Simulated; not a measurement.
A set of 12 reactions (isomerisation), with CCSD(T)/CBS values in kJ/mol:

```
                            reaction      ΔE
              `COC#CN` → `N/C=C/C=O`  -226.8
               `N#CCCO` → `NC1=COC1`   163.7
           `B[SiH2]OC` → `BC[SiH2]O`  -145.8
`C[SiH2][SiH2]F` → `C[SiH](F)[SiH3]`   -10.6
               `N#CCCO` → `NC1CC1=O`   150.8
           `B[SiH2]OC` → `CB[SiH2]O`  -103.1
      `OC(O)C[SiH3]` → `CC[SiH](O)O`  -325.3
               `COC#CN` → `OC1=CNC1`   -82.0
       `OC1C[SiH2]1` → `C1C[SiH2]O1`  -179.4
              `N#CCCO` → `C=C(O)C=N`    30.9
             `CC1(O)CC1` → `OCC1CC1`    10.7
             `CC1(F)C=C1` → `CC#CCF`   -48.9
```

Calculated with an electronic-structure code (gas phase, PBE0-D4/def2-TZVP geometries, no zero-point term in ΔE). CCSD(T)/CBS adds triple-zeta CCSD(T) − MP2 to the extrapolated MP2 energy (def2 sets, frozen cores). DFT in def2-TZVPP. B3LYP here is the variant with VWN-RPA as its local correlation; programs differ in this. One conformer a species, not always the lowest.

(1) Give the mean, mean absolute and largest difference (level minus CCSD(T)/CBS, kJ/mol) for: PBE-D4, B3LYP-D4, ωB97X-V, PBE, r2SCAN, B3LYP, SCS-MP2/def2-TZVPP, CCSD/def2-TZVPP, CCSD(T)/def2-TZVPP, MP2/def2-QZVPP, SCS-MP2/def2-QZVPP, HF/CBS(def2), MP2/CBS(def2), CCSD/CBS(def2). (An estimate is asked.)

The largest T1 diagnostic in the set is 0.016, for `N/C=C/C=O` (customary mark 0.02).

CCSD(T)/CBS is a level of theory with its own doubt, and the functionals carry their triple-zeta basis error, so these figures describe this set and don't rank the functionals.

Answers

(1) The program gave:
| level | mean | mean absolute | largest |
| --- | --- | --- | --- |
| PBE-D4 | -5.1 | 16.3 | -42.4 |
| B3LYP-D4 | -0.5 | 8.3 | 20.3 |
| ωB97X-V | 0.7 | 7.2 | -21.4 |
| PBE | -4.5 | 15.4 | -41.2 |
| r2SCAN | -5.7 | 10.7 | -29.5 |
| B3LYP | 0.4 | 8.3 | 25.1 |
| SCS-MP2/def2-TZVPP | 4.0 | 7.8 | 20.2 |
| CCSD/def2-TZVPP | 3.6 | 5.4 | 11.9 |
| CCSD(T)/def2-TZVPP | 2.1 | 3.0 | 7.2 |
| MP2/def2-QZVPP | -1.0 | 4.9 | -13.1 |
| SCS-MP2/def2-QZVPP | 2.6 | 7.1 | 17.0 |
| HF/CBS(def2) | 8.0 | 17.3 | 35.8 |
| MP2/CBS(def2) | -1.6 | 4.7 | -15.3 |
| CCSD/CBS(def2) | 1.4 | 3.1 | 6.6 |

Wall times of runs on species here (10 to 13 atoms): PBE-D4/def2-TZVPP single point (20 runs), 1.3 to 3.7 s each; PBE0-D4/def2-TZVPP single point (20 runs), 1.3 to 5.5 s each; wB97X-V/def2-TZVPP single point (20 runs), 3.5 to 12 s each; PBE0-D4/def2-TZVP relaxation (20 runs), 15 to 55 s each; PBE0-D4/def2-TZVP vibrational analysis (18 runs), 70 s to 4.5 min each; CCSD(T)/def2-TZVPP single point (20 runs), 28 s to 6.2 min each. They ran on 2 to 4 threads of various AMD EPYC, Arm Neoverse and Intel Xeon processors (where recorded). Some hosts were shared with other jobs. The program was a development build.
